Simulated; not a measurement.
C₂H₇S (SMILES CC[SH2+]), charge +1, singlet, geometry from GFN2-xTB; CCSD/6-31G.

A correct input:

Input for the program:
Input:
```yaml
crystal:
  periodic: [false, false, false]
  atoms:
    - {symbol: C, position_ang: [1.53145653, 0.73564742, 0.10694436]}
    - {symbol: C, position_ang: [0.02726540, 0.87468496, 0.06850411]}
    - {symbol: S, position_ang: [-0.75523355, -0.79638233, -0.18004300]}
    - {symbol: H, position_ang: [-1.99146346, -0.50823109, 0.28749942]}
    - {symbol: H, position_ang: [-0.37068924, 1.30238251, 0.98666784]}
    - {symbol: H, position_ang: [-0.29446314, 1.46595224, -0.78878956]}
    - {symbol: H, position_ang: [1.96823129, 1.72963885, 0.17858664]}
    - {symbol: H, position_ang: [1.86336116, 0.16284318, 0.96947556]}
    - {symbol: H, position_ang: [1.91447533, 0.27099735, -0.79813333]}
    - {symbol: H, position_ang: [-0.35804669, -1.34346000, 0.99269072]}
basis:
  gaussian:
    orbitals: 6-31G
total_charge: 1
magnetization: {spin_polarized: false}
correlation: {method: ccsd}
```

It converges to -477.23484 Eh.

Edit:
```diff
 total_charge: 1
-magnetization: {spin_polarized: false}
+magnetization: {spin_polarized: true, initial_magnetization: 1}
 correlation: {method: ccsd}
```

Question: What does the program do after this edit?

Answer: initial_magnetization was given the multiplicity, not the unpaired electrons. The program stops before any SCF cycle: `Error: a molecule whose nuclei and cores have a total charge of 35 cannot have a net charge of 1 together with 1 unpaired electrons`.

Edit:
```diff
 correlation: {method: ccsd}
+accuracy: tight
```

Question: What happens when this is run?

Answer: accuracy has a value that isn't offered. The program stops before any SCF cycle: `Error: YAML parse error: error: line 20 column 1: unknown variant 'tight', expected one of low, medium, high`.

Edit:
```diff
 correlation: {method: ccsd}
+scf:
+  occupations: {method: fixed}
```

Question: What happens when this is run?

Answer: A plane-wave key was typed in a Gaussian-basis run. The program stops before any SCF cycle: `Error: invalid value for 'basis.gaussian': such a run doesn't read scf.occupations; remove what it names`.

Edit:
```diff
   gaussian:
-    orbitals: 6-31G
+  orbitals: 6-31G
 total_charge: 1
```

Question: Predict the outcome of the edited job.

Answer: The block under gaussian lost its indent. The program stops before any SCF cycle: `Error: YAML parse error: error: line 15 column 11: 'gaussian:' is empty; name the basis at 'orbitals', or remove the key`.
